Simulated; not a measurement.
Values are calculated unless marked as measured or tabulated.
Question: All-electron atom: the seaborgium ion Sg2+ in [Hg] 5f14 6p5.75 6d3.25 7s1 (fractional occupations, a model configuration). Level of theory: Dirac Kohn-Sham, PBE, spin-unpolarised, spherical densities, finite nucleus; open shells fill j = l - 1/2 first; Fermi nuclear charge, rms radius 5.97 fm (estimated from 0.836 A^(1/3) + 0.57 fm) (a radial shooting solver on a logarithmic mesh with Libxc functionals). Some entries of the table are withheld. Estimate them.

orbital  occ.  eigenvalue (eV)  r(max) (bohr)
1s1/2       2        -165134.1       0.006081
2s1/2       2              (1)            (2)
2p1/2       2        -31758.45        0.02596
2p3/2       4        -23787.73        0.03692
3s1/2       2        -8626.095         0.1098
3p1/2       2        -8180.670         0.1004
3p3/2       4        -6278.040         0.1218
3d3/2       4        -5579.785        0.09254
3d5/2       6        -5232.932        0.09793
4s1/2       2        -2391.542         0.2432
4p1/2       2        -2178.382         0.2377
4p3/2       4        -1648.625         0.2774
4d3/2       4        -1314.889            (3)
4d5/2       6        -1224.586            (4)
4f5/2       6        -785.2254         0.2262
4f7/2       8        -759.3143         0.2307
5s1/2       2        -592.7477         0.4890
5p1/2       2        -500.9325         0.4958
5p3/2       4        -356.5851         0.5727
5d3/2       4        -222.5807            (5)
5d5/2       6        -201.6030            (6)
6s1/2       2        -107.6868          1.001
6p1/2       2         -77.8943          1.067
6p3/2    3.75         -52.6516          1.275
5f5/2       6         -49.2029         0.6976
5f7/2       8         -45.4971         0.7121
7s1/2       1         -21.5990          2.392
6d3/2    3.25         -21.0086          1.632
6d5/2       0         -19.2791          1.730
7p1/2       0         -15.4800          2.785
7p3/2       0         -12.4836          3.362

Answer: 
(1) 2s1/2 eigenvalue (eV): -32689.26
(2) 2s1/2 r(max) (bohr): 0.03845
(3) 4d3/2 r(max) (bohr): 0.2636
(4) 4d5/2 r(max) (bohr): 0.2741
(5) 5d3/2 r(max) (bohr): 0.5984
(6) 5d5/2 r(max) (bohr): 0.6214

The calculation behind this needed 0.17 s of wall time on one thread (processor not recorded).
